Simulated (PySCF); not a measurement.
Q: Give a PBE0-D3(BJ)/def2-SVP geometry of Cu(NH3)(SMe), `C[S][Cu]<-[NH3]`. (Singlet state.)

A: 
```
atom  x, y, z in Å
Cu1    0.3140   -0.7355    0.3670
N2     0.3378   -0.7800    2.3293
H3    -0.5971   -0.6924    2.7308
H4     0.9025   -0.0287    2.7291
H5     0.7267   -1.6566    2.6811
S6     0.3143   -0.7646   -1.7698
C7    -0.3607    0.8828   -2.1807
H8    -1.3867    1.0232   -1.8068
H9    -0.3920    0.9718   -3.2773
H10    0.2658    1.7034   -1.7985
```

Orientation and origin are arbitrary. Atoms count from 1 in this order. S6 (sulfur bonded to C and Cu) is bent (angle 102.3°). The 4 heavy atoms lie in one plane (0.001 Å rms). N2 (nitrogen bonded to Cu and 3 H) is tetrahedral (angles from 106.6° to 112.4°).

Bonds between heavy atoms (Å): Cu1–N2 1.963, Cu1–S6 2.137, S6–C7 1.827.

The calculation used PBE0-D3(BJ)/def2-SVP geometry optimisation, gas phase (PySCF 2.14.0).

Stationary, but not proved a minimum.

The PBE0-D3(BJ)/def2-SVP geometry optimisation behind this (10 atoms in its input) needed 70 s on one thread of Intel Xeon at 2.5 GHz, with a peak memory of 0.44 GiB. The host was shared, so the time is rough.
